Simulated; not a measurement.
Neutral fermium, configuration [Rn] 5f12 7s1 6d1 (not the ground configuration). Method: scalar-relativistic Kohn-Sham, SCAN, spin-polarised, spherical densities, finite nucleus; open shells are filled with parallel spins first (spin-orbit coupling, left out, can overturn this in heavy ions); meta-GGA in the generalised Kohn-Sham scheme; Fermi nuclear charge, rms radius 5.89 fm (estimated from 0.836 A^(1/3) + 0.57 fm); computed with a radial shooting solver on a logarithmic mesh with Libxc functionals.

Normalised radial functions P(r) = r R(r), r in bohr:

| r | 5f up |
|---|---|
| 0.0006946 | 0.0000 |
| 0.001131 | 0.0000 |
| 0.001843 | 0.0000 |
| 0.003027 | 0.0000 |
| 0.004931 | 0.0000 |
| 0.008033 | 0.0001 |
| 0.01309 | 0.0006 |
| 0.02132 | 0.0032 |
| 0.03501 | 0.0163 |
| 0.05703 | 0.0677 |
| 0.0929 | 0.2170 |
| 0.1513 | 0.4634 |
| 0.2485 | 0.4805 |
| 0.4049 | -0.1619 |
| 0.6595 | -0.9276 |
| 1.074 | -0.9158 |
| 1.764 | -0.4673 |
| 2.874 | -0.1588 |
| 4.682 | -0.0382 |
| 7.628 | -0.0050 |
| 12.53 | -0.0002 |

5f up: eigenvalue -5.205 eV, 1 radial node at r = 0.370 bohr, <r> = 1.12 bohr, 90 % of the charge inside 1.82 bohr.

Empty levels of this run are not shown, since the potential may be unsettled where no density lies.

Timing: the calculation behind this took 0.48 s of wall time on one thread (processor not recorded).
